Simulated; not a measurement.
Born–Oppenheimer molecular dynamics of C₂H₂I (5 atoms, charge 0, multiplicity 2). It starts at the highest image of a converged band, a first-order saddle point between two minima.

These are results of UKS PBE0/def2-SVP, not measurements.

- ensemble: NVE (velocity Verlet)
- time step: 0.5 fs
- steps asked: 200
- starting velocities drawn for: 100 K
- seed: 2779

Frames 0.5 fs apart, positions in Å.

Velocities at 75.0 fs (Å/ps):

```
C -0.72 -0.11 -0.53
C -4.16 0.09 -0.98
I 0.49 0.01 0.21
H 3.97 -1.89 0.36
H -7.24 1.51 -8.89
```

```xyz
5
Properties=species:S:1:pos:R:3 time_fs=75.0 energy_less_start_eV=0.017 T=56
C -0.534 -0.757 -0.155
C 0.120 0.323 -0.006
I 2.030 0.462 0.887
H -1.491 -1.155 -0.467
H -0.185 1.326 -0.365
5
Properties=species:S:1:pos:R:3 time_fs=75.5 energy_less_start_eV=0.018 T=53
C -0.535 -0.758 -0.156
C 0.118 0.324 -0.007
I 2.030 0.462 0.887
H -1.489 -1.156 -0.467
H -0.189 1.327 -0.370
5
Properties=species:S:1:pos:R:3 time_fs=76.0 energy_less_start_eV=0.018 T=55
C -0.535 -0.758 -0.156
C 0.116 0.324 -0.007
I 2.031 0.462 0.888
H -1.488 -1.158 -0.467
H -0.193 1.326 -0.374
5
Properties=species:S:1:pos:R:3 time_fs=76.5 energy_less_start_eV=0.015 T=62
C -0.536 -0.759 -0.156
C 0.115 0.325 -0.008
I 2.031 0.462 0.888
H -1.486 -1.160 -0.468
H -0.196 1.325 -0.377
5
Properties=species:S:1:pos:R:3 time_fs=77.0 energy_less_start_eV=0.011 T=72
C -0.537 -0.760 -0.156
C 0.113 0.327 -0.008
I 2.031 0.462 0.888
H -1.486 -1.162 -0.469
H -0.200 1.323 -0.380
5
Properties=species:S:1:pos:R:3 time_fs=77.5 energy_less_start_eV=0.006 T=86
C -0.538 -0.761 -0.157
C 0.112 0.329 -0.009
I 2.031 0.462 0.888
H -1.486 -1.165 -0.471
H -0.203 1.320 -0.383
5
Properties=species:S:1:pos:R:3 time_fs=78.0 energy_less_start_eV=0.000 T=100
C -0.539 -0.763 -0.157
C 0.110 0.331 -0.010
I 2.032 0.462 0.888
H -1.487 -1.168 -0.474
H -0.207 1.317 -0.385
5
Properties=species:S:1:pos:R:3 time_fs=78.5 energy_less_start_eV=-0.005 T=112
C -0.540 -0.764 -0.157
C 0.109 0.333 -0.011
I 2.032 0.462 0.888
H -1.488 -1.172 -0.476
H -0.210 1.313 -0.386
5
Properties=species:S:1:pos:R:3 time_fs=79.0 energy_less_start_eV=-0.008 T=122
C -0.542 -0.766 -0.157
C 0.108 0.336 -0.011
I 2.032 0.462 0.888
H -1.490 -1.176 -0.479
H -0.214 1.310 -0.388
5
Properties=species:S:1:pos:R:3 time_fs=79.5 energy_less_start_eV=-0.011 T=127
C -0.543 -0.768 -0.157
C 0.107 0.338 -0.012
I 2.033 0.462 0.888
H -1.492 -1.180 -0.483
H -0.217 1.307 -0.390
5
Properties=species:S:1:pos:R:3 time_fs=80.0 energy_less_start_eV=-0.011 T=129
C -0.544 -0.770 -0.157
C 0.106 0.341 -0.013
I 2.033 0.462 0.889
H -1.494 -1.185 -0.486
H -0.221 1.305 -0.391
5
Properties=species:S:1:pos:R:3 time_fs=80.5 energy_less_start_eV=-0.010 T=127
C -0.546 -0.772 -0.157
C 0.106 0.343 -0.014
I 2.033 0.462 0.889
H -1.496 -1.190 -0.490
H -0.225 1.304 -0.393
```

Of the whole run (100 fs, mean temperature of the second half 76 K): The conserved energy stayed within 0.048 meV per atom of its start (net change 0.003 meV per atom), so the integration is sound. A run of 0.1 ps of so small a system gives no equilibrium averages.

Time of the run: 11 min on 1 thread of Arm Neoverse V1, on a shared host, peak memory 0.16 GiB.
